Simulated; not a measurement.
## Molecular dynamics of Si16B

Input file:

```yaml
crystal:
  lattice:
    - [0.0, 5.43, 5.43]
    - [5.43, 0.0, 5.43]
    - [5.43, 5.43, 0.0]
  atoms:
    - { symbol: Si, position: [0.00129372, -0.00149048, -0.00107409] }
    - { symbol: Si, position: [0.12570577, 0.12451642, 0.12478681] }
    - { symbol: Si, position: [0.00300387, 0.00245272, 0.49644018] }
    - { symbol: Si, position: [0.12580617, 0.12614804, 0.6222331] }
    - { symbol: Si, position: [0.00317099, 0.49616272, 0.00242971] }
    - { symbol: Si, position: [0.12588899, 0.62173585, 0.12647775] }
    - { symbol: Si, position: [0.00215103, 0.49766494, 0.49805107] }
    - { symbol: Si, position: [0.11399641, 0.6287189, 0.62873582] }
    - { symbol: Si, position: [0.49788473, 0.00221696, 0.00202056] }
    - { symbol: Si, position: [0.62501554, 0.12450411, 0.12477683] }
    - { symbol: Si, position: [0.49810623, 0.00246302, 0.49643495] }
    - { symbol: Si, position: [0.62732172, 0.11910978, 0.62625495] }
    - { symbol: Si, position: [0.49823795, 0.49615539, 0.00244182] }
    - { symbol: Si, position: [0.62771442, 0.62662479, 0.11795257] }
    - { symbol: Si, position: [0.4965442, 0.50409592, 0.50277244] }
    - { symbol: Si, position: [0.62854836, 0.62870962, 0.62872872] }
    - { symbol: B, position: [0.74146008, 0.7600657, 0.75687922] }
magnetization:
  spin_polarized: true
basis:
  ecutwfc: 420.0
kpoints:
  mp_grid: { grid: [2, 2, 2] }
hamiltonian:
  xc: pbe
  dispersion: d3bj
  pseudopotentials: { kind: paw, paw: { folder: soft_1 } }
scf:
  occupations: { method: fermi_dirac, width: 0.02 }
  lower_state_search: "off"
md:
  timestep: 1.5
  n_steps: 170
  ensemble: nvt_langevin
  temperature: 1200.0
  initial_velocities: maxwell_boltzmann
  seed: 901984
  friction: 0.01
```

Launched with:

```bash
$ dft run input.yaml --threads 1 --pin off --max-ram 3072MiB --backend cpu --events-out ev --progress --plain --runs-dir out
```

It starts from a partly relaxed structure (largest force component 0.07 eV/Å).

Output, in part (warnings, step lines):

```
WARN: dispersion: an atom stands within reach of a switch of its C6 between two reference coordination numbers of its element: through that C6 alone, e_disp changes by 0.025 eV or more while the distances to its neighbours run over a stretch of 0.05 Å that contains this geometry (sites counted from …
md step     0: t =     0.00 fs  T =  1129.4 K  F+E_penalty+E_count = -10329.34964218 eV  E_kin = 2.481792 eV  (12 SCF iters)
[... lines left out ...]
```

The steps, from the saved trajectory:

```csv
time (fs),T (K),potential energy less start (eV)
0,1129,0.000
7.5,884,0.387
15,563,1.040
22.5,618,1.283
30,835,1.079
37.5,856,1.080
45,815,1.336
52.5,725,1.351
60,738,1.523
67.5,666,1.848
75,566,1.916
82.5,637,1.680
90,618,1.752
97.5,643,1.983
105,755,2.020
112.5,824,1.633
120,1161,1.379
127.5,1079,1.816
135,734,2.282
142.5,957,1.931
150,1222,1.694
157.5,996,2.203
165,783,2.336
172.5,737,2.164
180,684,2.133
187.5,1088,1.893
195,940,2.322
202.5,864,2.234
210,1138,2.163
217.5,1258,1.858
225,1139,2.105
232.5,1155,1.855
240,1063,2.167
247.5,1034,2.327
255,1106,2.340
```

All steps were run. The mean temperature of the second half is 18 % below the set value. A run of 0.26 ps of so small a system gives no equilibrium averages. Limits of this set-up: coarse k mesh, a small cell, in which the defect meets its images.

Mean squared displacements from the first frame to the last, about the centre of mass: Si 0.13 Å², B 1.57 Å².

Last frame:

```xyz
17
Lattice="0.0000 5.4300 5.4300 5.4300 0.0000 5.4300 5.4300 5.4300 0.0000" Properties=species:S:1:pos:R:3
Si -0.099 0.071 0.138
Si 1.412 1.767 1.412
Si 3.091 2.942 -0.101
Si 3.963 4.279 1.579
Si 2.466 0.183 2.795
Si 3.934 1.380 3.996
Si 5.207 2.823 2.742
Si 6.629 4.188 4.277
Si 0.322 3.601 2.140
Si 1.231 4.244 4.203
Si 2.390 5.494 2.700
Si 4.098 6.697 3.904
Si 2.623 2.700 5.570
Si 3.663 4.370 6.560
Si 5.381 5.379 5.759
Si 6.667 6.976 6.805
B 9.372 8.033 7.860
```

Time of the run: 20 min on 1 thread of Arm Neoverse V1 (shared host), peak memory 0.62 GiB.
